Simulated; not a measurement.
cis-[V(NCS)2(ox)2]2- (VC₆S₂N₂O₈²⁻), relaxed as a doublet with UKS PBE-D4/def2-SVP, starting from the GFN2-xTB (ALPB water) geometry. Force threshold 0.03 eV/Å.

A multiply charged anion in the gas phase is held together partly by the finite basis. The highest occupied level of the charge -2 doublet lies above zero (up to 1.61 eV). The electron is either unbound and held by the finite basis, or the level is raised by self-interaction error.

Start:

```xyz
19

C    -0.673    3.238   -0.139
C     3.280    0.388    0.070
C    -1.829   -0.718   -1.369
C    -0.509   -0.649   -2.267
C    -0.448   -0.683    2.302
C    -0.095   -1.959    1.406
N    -0.036    2.243   -0.079
N     2.136    0.684    0.097
O    -1.693   -0.060   -0.321
O    -2.787   -1.368   -1.770
O    -0.411   -1.262   -3.315
O     0.336    0.100   -1.706
O    -0.011    0.356    1.734
O    -1.055   -0.782    3.353
O    -0.406   -3.073    1.810
O     0.481   -1.623    0.354
S    -1.436    4.609   -0.228
S     4.823    0.091    0.053
V     0.332    0.467    0.015
```

```tsv
step	energy (eV)	largest force component (eV/Å)	SCF passes
1	-72874.4035	3.552	52
2	-72875.4485	1.635	39
3	-72875.8282	1.059	42
4	-72875.9056	0.831	42
5	-72875.9863	0.346	45
6	-72876.0090	0.158	37
7	-72876.0151	0.209	36
8	-72876.0165	0.111	38
9	-72876.0181	0.005	32
10	-72876.0183	0.008	39
11	-72876.0185	0.006	39
```

Force components are those of the run's own axes.

End:

Cartesian coordinates in Å:
```
C -0.393 3.278 -0.327
C 3.238 0.664 0.281
C -2.057 -0.626 -1.677
C -0.751 -0.660 -2.561
C -0.361 -0.880 2.579
C 0.072 -2.122 1.709
N -0.207 2.098 -0.247
N 2.059 0.468 0.217
O -1.772 -0.229 -0.469
O -3.150 -0.938 -2.133
O -0.740 -0.975 -3.739
O 0.296 -0.295 -1.839
O -0.352 0.217 1.839
O -0.649 -0.950 3.762
O 0.126 -3.252 2.183
O 0.346 -1.746 0.492
S -0.648 4.877 -0.446
S 4.838 0.927 0.379
V 0.105 0.146 -0.002
```

By distances, no bond broke or formed. The bond that changes most is N7–V19, from 1.82 to 1.99 Å (atoms count from 1).

The force fell under the threshold at step 9, but the optimiser went on. No frequencies were taken in this run, so the end may be a saddle point.

Run time 48 s (2 threads of AMD EPYC 7R13 on a shared host and a share (18 GiB) of an NVIDIA H100 80GB HBM3), peak host memory 0.99 GiB.
